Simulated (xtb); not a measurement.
xtb input (GFN1-xTB):

```bash
xtb mol.xyz --gfn 1 --sp --chrg 0 --uhf 1
```
mol.xyz:
```
8

H      3.17390808    -0.44453727    -0.13328864
C      2.10824735    -0.39349877     0.01246654
C      1.08476583     0.25353941    -0.46252290
C     -0.32681573     0.05037949     0.00898837
F     -1.12081352    -0.33631307    -1.01310670
F     -0.84206432     1.20461327     0.48533405
F     -0.43177400    -0.87052021     0.97552351
H      1.18077371     1.00199658    -1.25006120
```

Output:

```
           -------------------------------------------------
          |                Calculation Setup                |
           -------------------------------------------------

           -------------------------------------------------
          |                 G F N 1 - x T B                 |
           -------------------------------------------------

        Reference                      10.1021/acs.jctc.7b00118
      * Hamiltonian:
        H0-scaling (s, p, d)           1.850000    2.250000    2.000000
        zeta-weighting                 0.000000
      * Dispersion:
        s8                             2.400000
        a1                             0.630000
        a2                             5.000000
        s9                             0.000000
      * Repulsion:
        kExp                           1.500000
        rExp                           1.000000
      * Coulomb:
        alpha                          2.000000
        third order                    atomic
        anisotropic                    false
      * Halogen bond correction:
        rad-scale                      1.300000
        damping                        0.440000

          ...................................................
          :                      SETUP                      :
          :.................................................:
          :  # basis functions                  28          :
          :  # atomic orbitals                  28          :
          :  # shells                           16          :
          :  # electrons                        35          :
          :  # halogen bonds                     0          :
          :  max. iterations                   250          :
          :  Hamiltonian                  GFN1-xTB          :
          :  restarted?                      false          :
          :  GBSA solvation                  false          :
          :  PC potential                    false          :
          :  electronic temp.          300.0000000     K    :
          :  accuracy                    1.0000000          :
          :  -> integral cutoff          0.2500000E+02      :
          :  -> integral neglect         0.1000000E-07      :
          :  -> SCF convergence          0.1000000E-05 Eh   :
          :  -> wf. convergence          0.2000000E-04 e    :
          :  Broyden damping             0.4000000          :
          :  net charge                          0          :
          :  unpaired electrons                  1          :
          ...................................................

 iter      E             dE          RMSdq      gap      omega  full diag
   1    -22.7439253 -0.227439E+02  0.807E+00    3.27       0.0  T
   2    -22.8483588 -0.104434E+00  0.468E+00    3.09       1.0  T
   3    -22.8481099  0.248913E-03  0.183E+00    3.22       1.0  T
   4    -22.8526128 -0.450282E-02  0.204E-01    3.09       1.0  T
   5    -22.8528364 -0.223685E-03  0.414E-02    3.13       1.0  T
   6    -22.8528417 -0.529212E-05  0.806E-03    3.13       4.4  T
   7    -22.8528422 -0.462171E-06  0.305E-03    3.13      11.6  T
   8    -22.8528423 -0.103142E-06  0.391E-04    3.13      90.5  T
   9    -22.8528423 -0.128237E-08  0.838E-05    3.13     422.1  T
  10    -22.8528423 -0.588223E-10  0.418E-05    3.13     846.0  T

   *** convergence criteria satisfied after 10 iterations ***

         #    Occupation            Energy/Eh            Energy/eV
      -------------------------------------------------------------
         1        2.0000           -0.9100976             -24.7650
       ...           ...                  ...                  ...
        12        2.0000           -0.5753265             -15.6554
        13        2.0000           -0.5660134             -15.4020
        14        2.0000           -0.5652916             -15.3824
        15        2.0000           -0.5644303             -15.3589
        16        2.0000           -0.5308205             -14.4444
        17        2.0000           -0.4968267             -13.5193
        18        1.0000           -0.4022301             -10.9452 (HOMO)
        19                         -0.2872009              -7.8151 (LUMO)
        20                         -0.1314592              -3.5772
        21                         -0.1212366              -3.2990
        22                         -0.0367715              -1.0006
        23                         -0.0099252              -0.2701
       ...                                ...                  ...
        28                          0.6822427              18.5648
      -------------------------------------------------------------
                  HL-Gap            0.1150292 Eh            3.1301 eV
             Fermi-level           -0.3971219 Eh          -10.8062 eV

 SCC (total)                   0 d,  0 h,  0 min,  0.009 sec
 SCC setup                      ...        0 min,  0.000 sec (  1.220%)
 Dispersion                     ...        0 min,  0.000 sec (  0.595%)
 classical contributions        ...        0 min,  0.000 sec (  0.135%)
 integral evaluation            ...        0 min,  0.006 sec ( 64.401%)
 iterations                     ...        0 min,  0.001 sec ( 13.350%)
 molecular gradient             ...        0 min,  0.002 sec ( 19.173%)
 printout                       ...        0 min,  0.000 sec (  0.869%)

         :::::::::::::::::::::::::::::::::::::::::::::::::::::
         ::                     SUMMARY                     ::
         :::::::::::::::::::::::::::::::::::::::::::::::::::::
         :: total energy             -22.722839999275 Eh    ::
         :: gradient norm              0.022689824900 Eh/a0 ::
         :: HOMO-LUMO gap              3.130103370422 eV    ::
         ::.................................................::
         :: SCC energy               -22.852842296054 Eh    ::
         :: -> electrostatic           0.061132577913 Eh    ::
         :: repulsion energy           0.131945732216 Eh    ::
         :: dispersion energy         -0.001943435437 Eh    ::
         :: halogen bond corr.         0.000000000000 Eh    ::
         :: add. restraining           0.000000000000 Eh    ::
         :: total charge              -0.000000000000 e     ::
         :::::::::::::::::::::::::::::::::::::::::::::::::::::

           -------------------------------------------------
          |                Property Printout                |
           -------------------------------------------------

    * Orbital Energies and Occupations

         #    Occupation            Energy/Eh            Energy/eV
      -------------------------------------------------------------
         1        2.0000           -0.9100976             -24.7650
       ...           ...                  ...                  ...
         6        2.0000           -0.6556727             -17.8418
         7        2.0000           -0.6491322             -17.6638
         8        2.0000           -0.6487580             -17.6536
         9        2.0000           -0.6063966             -16.5009
        10        2.0000           -0.5877412             -15.9933
        11        2.0000           -0.5845772             -15.9072
        12        2.0000           -0.5753265             -15.6554
        13        2.0000           -0.5660134             -15.4020
        14        2.0000           -0.5652916             -15.3824
        15        2.0000           -0.5644303             -15.3589
        16        2.0000           -0.5308205             -14.4444
        17        2.0000           -0.4968267             -13.5193
        18        1.0000           -0.4022301             -10.9452 (HOMO)
        19                         -0.2872009              -7.8151 (LUMO)
Note: The following floating-point exceptions are signalling: IEEE_DENORMAL
normal termination of xtb
        20                         -0.1314592              -3.5772
        21                         -0.1212366              -3.2990
        22                         -0.0367715              -1.0006
        23                         -0.0099252              -0.2701
        24                          0.0099357               0.2704
        25                          0.0828890               2.2555
        26                          0.2640805               7.1860
        27                          0.3333597               9.0712
        28                          0.6822427              18.5648
      -------------------------------------------------------------
                  HL-Gap            0.1150292 Eh            3.1301 eV
             Fermi-level           -0.3971219 Eh          -10.8062 eV

  Mulliken/CM5 charges         n(s)   n(p)   n(d)
     1H     0.06840  0.12082   0.932  0.000  0.000
     2C    -0.02519 -0.07770   1.168  2.857  0.000
     3C    -0.05234 -0.09835   1.055  2.998  0.000
     4C     0.64794  0.69995   1.013  2.339  0.000
     5F    -0.24634 -0.26718   1.821  5.426  0.000
     6F    -0.24634 -0.26718   1.821  5.426  0.000
     7F    -0.23815 -0.25920   1.815  5.423  0.000
     8H     0.09203  0.14884   0.908  0.000  0.000

Wiberg/Mayer (AO) data.
largest (>0.10) Wiberg bond orders for each atom

 ---------------------------------------------------------------------------
     #   Z sym  total        # sym  WBO       # sym  WBO       # sym  WBO
 ---------------------------------------------------------------------------
     1   1 H    1.004 --     2 C    0.988
     2   6 C    3.223 --     3 C    2.081     1 H    0.988
     3   6 C    3.982 --     2 C    2.081     4 C    0.936     8 H    0.899
     4   6 C    3.764 --     7 F    0.938     3 C    0.936     6 F    0.920
                             5 F    0.920
     5   9 F    1.055 --     4 C    0.920
     6   9 F    1.055 --     4 C    0.920
     7   9 F    1.064 --     4 C    0.938
     8   1 H    0.988 --     3 C    0.899
 ---------------------------------------------------------------------------

Topologies differ in total number of bonds
Writing topology from bond orders to xtbtopo.mol

 dipole moment from electron density (au)
     X       Y       Z
   1.0982   0.2757  -0.4878  total (Debye):    3.134

           -------------------------------------------------
          | TOTAL ENERGY              -22.722839999275 Eh   |
          | GRADIENT NORM               0.022689824900 Eh/α |
          | HOMO-LUMO GAP               3.130103370422 eV   |
           -------------------------------------------------

------------------------------------------------------------------------
------------------------------------------------------------------------
 total:
 SCF:
```
